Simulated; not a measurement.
Species: No. Configuration: [Xe] 4f14 5d10 5f14 6s1 6p6 7s2 6d1 (not the ground configuration).

All-electron calculation, non-relativistic Kohn-Sham, r2SCAN, spin-polarised, spherical densities, point nucleus; open shells are filled with parallel spins first (spin-orbit coupling, left out, can overturn this in heavy ions); meta-GGA in the generalised Kohn-Sham scheme; relativity is left out, which matters for an element this heavy. Program: a radial shooting solver on a logarithmic mesh with Libxc functionals.

Energy parts (hartree):
part                       energy
total                 -32793.6296
kinetic                32787.6619
electron-nucleus      -77837.1632
Hartree                12773.0699
exchange-correlation    -517.1982

Orbitals (lengths in bohr, moments of r in powers of bohr; <r^-3> diverges for s and p1/2; r(max) is where P^2 peaks):
orbital  occ.  eigenvalue (hartree)      <r^2>      <r>  <r^-3>    r(max)
1s up       1             -4578.001  0.0002932  0.01482       -  0.009841
1s down     1             -4577.999  0.0002932  0.01482       -  0.009841
2s up       1             -811.8629   0.004466  0.06176       -   0.05307
2s down     1             -811.8609   0.004466  0.06176       -   0.05307
2p up       3             -787.9708   0.003271  0.05203   38830   0.04104
2p down     3             -787.9688   0.003271  0.05203   38830   0.04104
3s up       1             -211.7874    0.02647   0.1525       -    0.1425
3s down     1             -211.7871    0.02647   0.1525       -    0.1425
3p up       3             -199.8550    0.02404   0.1443    9005    0.1332
3p down     3             -199.8544    0.02404   0.1443    9005    0.1332
3d up       5             -177.5813    0.01802   0.1245    1654    0.1035
3d down     5             -177.5801    0.01802   0.1245    1654    0.1035
4s up       1             -56.35287     0.1143   0.3190       -    0.3063
4s down     1             -56.35053     0.1143   0.3190       -    0.3063
4p up       3             -50.61249     0.1136   0.3169    2455    0.3022
4p down     3             -50.60989     0.1136   0.3169    2455    0.3022
4d up       5             -39.87274     0.1100   0.3099   419.8    0.2887
4d down     5             -39.86993     0.1100   0.3099   419.8    0.2887
4f up       7             -24.87828    0.09757   0.2906   114.2    0.2405
4f down     7             -24.87580    0.09756   0.2906   114.2    0.2405
5s up       1             -12.39290     0.4621   0.6435       -    0.6144
5s down     1             -12.38673     0.4620   0.6435       -    0.6146
5p up       3             -10.01523     0.4958   0.6651   624.0    0.6282
5p down     3             -10.00916     0.4955   0.6650   623.8    0.6283
5d up       5              -5.77896     0.5919   0.7224   91.84    0.6604
5d down     5              -5.77147     0.5902   0.7216   91.93    0.6605
5f up       7              -0.73336      1.118   0.9631   14.79    0.7548
5f down     7              -0.71389      1.098   0.9555   14.97    0.7537
6s up       1              -1.66543      2.431    1.475       -     1.328
6s down     0              -1.59550      2.429    1.474       -     1.326
6p up       3              -1.01466      3.101    1.659   87.25     1.452
6p down     3              -0.94844      3.124    1.664   86.86     1.452
6d up       1              -0.13364      8.895    2.713   5.210     1.963
6d down     0              -0.09367      10.87    2.962   4.446     2.004
7s up       1              -0.14587      20.66    4.285       -     3.698
7s down     1              -0.13328      22.77    4.491       -     3.807

The highest occupied level is 7s down at -3.627 eV. The configuration is held as typed, so some empty levels lie below it. The electron density at the nucleus is 7.684e+05 e/bohr^3. Summed over all electrons, <r^2> = 102.5 bohr^2, which gives a Langevin (diamagnetic) susceptibility term of -81.2 x 10^-6 cm^3/mol. The density falls to 0.001 e/bohr^3 at r = 5.42 bohr.

Cost: the calculation behind this took 0.27 s of wall time on one thread (processor not recorded).
